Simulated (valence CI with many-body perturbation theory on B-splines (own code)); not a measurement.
## Sensitivity of CI+MBPT for Md LXXX

Computed by configuration interaction combined with many-body perturbation theory (CI+MBPT): four valence electrons over a frozen Dirac-Fock core [Ar], a basis of 6 s, 6 p, 5 d, 5 f, 1 g functions for each j, with the one-electron correlation potential Σ1 (screened to all orders), the two-electron term Σ2, the three-electron term Σ3, Breit, model QED; selected single and double excitations, second order for the rest, scaled by the run's own slope (own B-spline code, finite nucleus).

No measured spectrum was set against this ion. As an estimate, large intervals hold to a few tenths of a per cent, small ones and those within an open d or f shell to about a per cent. Only levels of the ground parity were solved; by the run's estimate the other parity begins above the list, which can be wrong where configurations are misplaced.

The reference run has the lowest level (3d3/2^4) J=0 and an ionisation energy of 10930.2 eV. Its largest variational space holds 5024 state functions.

Levels are named by their leading jj configuration (3d3/2^4 stands for four electrons in 3d with j = 3/2), which in mixed levels can hold well under half, so a name can repeat and another be missing.

Changed runs:
A. scale of Σ1 1 → 0.9
B. Breit term on → off; cutoff of virtual states (hartree) 20402 → 22980
C. size limit of the variational space 10000 → 3000; logarithmic knot step 0.27 → 0.4; second order for the rest on → off
D. box radius (bohr) 1.4326 → 0.45 (bad on purpose)

Excitation energies of the reference run in cm⁻¹, and shifts in cm⁻¹:

| Level | Reference | A | B | C | D |
| --- | --- | --- | --- | --- | --- |
| (3d3/2^3 3d5/2) J=1 | 2420600 | -577 | +47258 | +0.7 | +194 |
| (3d3/2^3 3d5/2) J=4 | 2540670 | -578 | +86766 | +33 | +195 |
| (3d3/2^3 3d5/2) J=2 | 2611370 | -583 | +64172 | +48 | +204 |
| (3d3/2^3 3d5/2) J=3 | 2644640 | -583 | +66706 | +54 | +203 |
| Ionisation energy (eV) | 10930.2 | -0.29 | +16.0 | -0.0053 | -0.12 |

Time and hardware: 5 timed runs behind this needed 11 to 16 s of wall time each (median 15 s), on one thread of Arm Neoverse V1. The hosts were shared with other jobs, which can slow a run.
